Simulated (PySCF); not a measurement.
Compound: C8H5Cl.
Numbering: `[Cl:1][C:2]1=[CH:3][C:4](=[C:5]2[CH:6]=[CH:7]2)[CH:8]=[CH:9]1` (hydrogens: H10 on C3; H11 on C6; H12 on C7; H13 on C8; H14 on C9)

Structure used (PBE0-D3(BJ)/def2-SVP), in Å, numbered top down from 1:
```xyz
14
C8H5Cl angstrom
Cl    -3.7173    1.0787   -1.9940
C     -2.3443    0.6868   -1.0301
C     -1.0358    0.8378   -1.3902
C     -0.2498    0.3779   -0.2599
C      1.1030    0.3498   -0.1804
C      2.3997    0.5780   -0.7179
C      2.3161    0.0760    0.5086
C     -1.1746   -0.0494    0.7764
C     -2.4428    0.1389    0.3078
H     -0.6530    1.2246   -2.3323
H      3.0253    0.9170   -1.5410
H      2.8256   -0.2863    1.3991
H     -0.8862   -0.4469    1.7491
H     -3.3798   -0.0736    0.8208
```

Method used: PySCF, PBE0-D3(BJ)/def2-SVP geometry optimisation, gas phase.

Masses are those of the commonest isotopes; rigid-rotor values at the optimised geometry. 

**Question.** What are A, B and C (MHz)?

**Answer.** Ia = 105.42, Ib = 733.24, Ic = 838.66 u·Å²; 505379 MHz·u·Å²/I gives A = 4794, B = 689.2, C = 602.6 MHz.

**Question.** Classify the top.

**Answer.** A near-prolate asymmetric top; Ray's κ = -0.959.

**Question.** Is it planar, by Δ = Ic − Ia − Ib?

**Answer.** Planar: Δ = Ic − Ia − Ib = 0.00 u·Å². For a rigid frame Δ = −2 Σ m c², so it vanishes when all atoms lie in the ab plane; here none is more than 0.01 Å from it.

**Question.** Which lines would a microwave search look for?

**Answer.** The dipole components are |μa| = 6.25 D, |μb| = 0.64 D, |μc| = 0.00 D; the mirror of this Cs structure is the ab plane, so μc vanishes by symmetry and there are no c-type lines. The squared components, which scale the intensities, stand as 1.00 : 0.01 (a : b). Some lines, for components of 0.1 D or more:

```
type  branch         J(Ka,Kc)    MHz  lower level (cm⁻¹)
   a       Q  3(1,2) ← 3(1,3)    520               0.388
   a       R  2(0,2) ← 1(0,1)   2582               0.043
   a       R  2(1,1) ← 1(1,0)   2670               0.183
   a       R  3(0,3) ← 2(0,2)   3870               0.129
   a       R  3(2,1) ← 2(2,0)   3881               0.683
   a       R  3(1,2) ← 2(1,1)   4005               0.272
   b       Q  1(1,0) ← 1(0,1)   4191               0.043
   b       Q  2(1,1) ← 2(0,2)   4279               0.129
   b       Q  3(1,2) ← 3(0,3)   4414               0.258
   b       R  2(1,2) ← 1(0,1)   6602               0.043
   b       R  3(1,3) ← 2(0,2)   7764               0.129
   b       Q  3(2,1) ← 3(1,2)  12192               0.406
   b       Q  3(2,2) ← 3(1,3)  12705               0.388
   b       R  2(2,1) ← 1(1,0)  14985               0.183
   b       R  3(2,2) ← 2(1,1)  16190               0.272
   b       Q  3(3,0) ← 3(2,1)  20734               0.812
   b       R  3(3,1) ← 2(2,0)  24615               0.683
   b       R  3(3,0) ← 2(2,1)  24617               0.683
```

**Question.** Estimate the classical rotational partition function at 25 K, 100 K and 200 K.

**Answer.** Point group Cs, symmetry number σ = 1; q = (√π/σ)·√((kT/h)³/(ABC)), k/h = 20836.6 MHz/K: 14900 at 25 K, 119000 at 100 K, 338000 at 200 K.

Not checked by PBE0-D3(BJ)/def2-SVP frequencies. Zero-point vibration and centrifugal distortion are left out. Quadrupole hyperfine structure (35Cl) is left out.

Time and hardware: the PBE0-D3(BJ)/def2-SVP geometry optimisation behind this (14 atoms in its input) needed 56 s (wall time) on one thread of Arm Neoverse V1, with a peak memory of 0.75 GiB. The host was shared with other jobs.
